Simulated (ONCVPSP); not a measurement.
**polonium (Po) ONCV: all-electron and pseudo phase curves**

Po (Z = 84), optimised norm-conserving Vanderbilt (ONCV), made with ONCVPSP 4.0.1 (PBE, scalar-relativistic). Core [Xe] 4f14, reference 5d10 6s1.75 6p4.25. Waves: 6s: rc 1.85 bohr, ncon 4, nbas 8, qcut 3.1 1/bohr, 2 projectors, debl 1.4 Ha; 6p: rc 1.80 bohr, ncon 3, nbas 6, qcut 3.7 1/bohr, 2 projectors, debl 1.7 Ha; 5d: rc 1.70 bohr, ncon 5, nbas 9, qcut 10.5 1/bohr, 2 projectors, debl 2.4 Ha. Local part: polynomial inside 1.50 bohr (lpopt 5, dvloc0 -1 Ha). Core correction: polynomial model core, fcfact 0.65.

The phase is arctan(r·R′/R) of the radial function R(r), unwrapped; energies in Ha, scanned from -3 to 5 Ha. A pole is an energy at which the radial function vanishes at the test radius. The pseudo phase is shifted by a multiple of π to meet the all-electron one at the reference energy, and phase errors are pseudo minus all-electron; the curves can meet again beyond the range given. Levels narrower than the energy grid can be missing from the lists of poles. Where the grid stepped over a known ghost or core level, its pole and its step of π were put in at the level’s energy.

| channel | radius (bohr) | reference energy (Ha) | poles, all-electron | poles, pseudo | unbroken range about the reference energy with phases within 0.05 rad | phase error 1 Ha above the reference energy (rad) |
| --- | --- | --- | --- | --- | --- | --- |
| s | 1.88 | -0.63 | 1.83 | -2.05, 1.83 | -2.0 to 4.3 | -0.000 |
| p | 1.83 | -0.21 | 3.95 | 4.23 | above -2.9 | -0.004 |
| d | 1.72 | -1.24 | -0.62 | -0.62 | the whole range | -0.000 |

Note: ghosts flagged at negative energy: s at -55.8 eV; GHOST(+) flagged for p at 37.2 eV. A true bound ghost makes a file unfit for plane-wave use.

Phases in the d channel:

```
E (Ha)  all-electron  pseudo
 -2.98         1.119   1.119
 -2.76         1.059   1.059
 -2.54         0.971   0.971
 -2.32         0.829   0.829
 -2.10         0.576   0.576
 -1.88         0.096   0.096
 -1.66        -0.566  -0.566
 -1.44        -1.035  -1.035
 -1.22        -1.285  -1.285
 -1.00        -1.427  -1.427
 -0.78        -1.520  -1.520
 -0.56        -1.587  -1.587
 -0.34        -1.640  -1.640
 -0.12        -1.686  -1.686
  0.10        -1.727  -1.727
  0.32        -1.768  -1.768
  0.54        -1.810  -1.810
  0.76        -1.855  -1.855
  0.98        -1.906  -1.906
  1.20        -1.967  -1.967
  1.42        -2.042  -2.042
  1.64        -2.141  -2.141
  1.86        -2.275  -2.275
  2.08        -2.463  -2.463
  2.30        -2.729  -2.729
  2.52        -3.075  -3.075
  2.74        -3.442  -3.443
  2.96        -3.750  -3.751
  3.18        -3.974  -3.975
  3.40        -4.131  -4.131
  3.62        -4.242  -4.243
  3.84        -4.324  -4.324
  4.06        -4.386  -4.387
  4.28        -4.435  -4.436
  4.50        -4.474  -4.475
  4.72        -4.507  -4.508
  4.94        -4.534  -4.535
```

The phases are scanned on a grid, which can step over a narrow ghost, so a range of agreement may be shorter than given.

The ONCVPSP run behind this took 4.5 s of wall time on one thread (processor not recorded).
